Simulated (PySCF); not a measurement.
Someone meant to run PBE0/3-21G run with PySCF on HIn, triplet, at a GFN2-xTB geometry (such geometries of metal compounds can be far from the true shape) (the spin is typed, not shown lowest) (all electrons, no relativity).

The PySCF input:
```python
from pyscf import gto, scf, dft

mol = gto.Mole()
mol.atom = '''
    In   -0.00000000   -0.00000000   -0.03944113
    H     0.00000000    0.00000000    1.93261555
'''
mol.basis = '3-21g'
mol.verbose = 4
mol.build()

mf = dft.UKS(mol)
mf.xc = 'pbe0'
mf.kernel()
```

What the program printed (banner, timings and long lists left out):

```
PySCF version 2.14.0

[INPUT] verbose = 4
[INPUT] num. atoms = 2
[INPUT] num. electrons = 50
[INPUT] charge = 0
[INPUT] spin (= nelec alpha-beta = 2S) = 0
[INPUT] symmetry False subgroup None
[INPUT] Mole.unit = angstrom
[INPUT] Symbol           X                Y                Z      unit          X                Y                Z       unit  Magmom
[INPUT]  1 In     0.000000000000   0.000000000000  -0.039441130000 AA    0.000000000000   0.000000000000  -0.074532933743 Bohr   0.0
[INPUT]  2 H      0.000000000000   0.000000000000   1.932615550000 AA    0.000000000000   0.000000000000   3.652114093576 Bohr   0.0

nuclear repulsion = 13.1485487197457
number of shells = 15
number of NR pGTOs = 84
number of NR cGTOs = 33
basis = 3-21g
ecp = {}

******** <class 'pyscf.dft.uks.UKS'> ********
method = UKS
initial guess = minao
damping factor = 0
level_shift factor = 0
DIIS = <class 'pyscf.scf.diis.CDIIS'>
diis_start_cycle = 1
diis_space = 8
diis_damp = 0
SCF conv_tol = 1e-09
SCF conv_tol_grad = None
SCF max_cycles = 50
direct_scf = True
direct_scf_tol = 1e-13
number electrons alpha = 25  beta = 25
XC library pyscf.dft.libxc version 7.1.2
    S. Lehtola, C. Steigemann, M. J. T. Oliveira, and M. A. L. Marques,  SoftwareX 7, 1–5 (2018)
XC functionals = pbe0
    C. Adamo and V. Barone,  J. Chem. Phys. 110, 6158 (1999)
    M. Ernzerhof and G. E. Scuseria,  J. Chem. Phys. 110, 5029 (1999)
radial grids:
    Treutler-Ahlrichs [JCP 102, 346 (1995); DOI:10.1063/1.469408] (M4) radial grids

becke partition: Becke, JCP 88, 2547 (1988); DOI:10.1063/1.454033
pruning grids: <function nwchem_prune>
grids dens level: 3
symmetrized grids: False
atomic radii adjust function: <function treutler_atomic_radii_adjust>
small_rho_cutoff = 0
Set gradient conv threshold to 3.16228e-05
tot grids = 31688
init E= -5705.58617998699
cycle= 1 E= -5717.38444057429  delta_E= -11.8  |g|= 0.108  |ddm|= 0.75
cycle= 2 E= -5717.39091489142  delta_E= -0.00647  |g|= 0.0649  |ddm|= 0.374
cycle= 3 E= -5717.39699638448  delta_E= -0.00608  |g|= 0.00779  |ddm|= 0.181
cycle= 4 E= -5717.39708226485  delta_E= -8.59e-05  |g|= 0.000292  |ddm|= 0.0229
cycle= 5 E= -5717.39708242049  delta_E= -1.56e-07  |g|= 6.22e-05  |ddm|= 0.00129
cycle= 6 E= -5717.39708243395  delta_E= -1.35e-08  |g|= 2.82e-05  |ddm|= 0.000288
cycle= 7 E= -5717.39708243784  delta_E= -3.89e-09  |g|= 7.63e-06  |ddm|= 0.000191
cycle= 8 E= -5717.39708243813  delta_E= -2.91e-10  |g|= 2.52e-07  |ddm|= 6.9e-05
Extra cycle  E= -5717.39708243814  delta_E= -7.28e-12  |g|= 1.06e-07  |ddm|= 1.17e-06
converged SCF energy = -5717.39708243814  <S^2> = 1.7763568e-14  2S+1 = 1
```

Why isn't this the intended calculation, and what should change?

spin was left out for an open shell. The run ends without an error, but with the wrong result: -5717.39708 Eh against -5717.32910 Eh for the correct input (-42.66 kcal/mol). Signs: electrons (alpha, beta) 25, 25 in place of 26, 24; <S^2> 0.00 in place of 2.01. Mend: spin=2.
```diff
 mol.basis = '3-21g'
+mol.spin = 2
 mol.build()
```
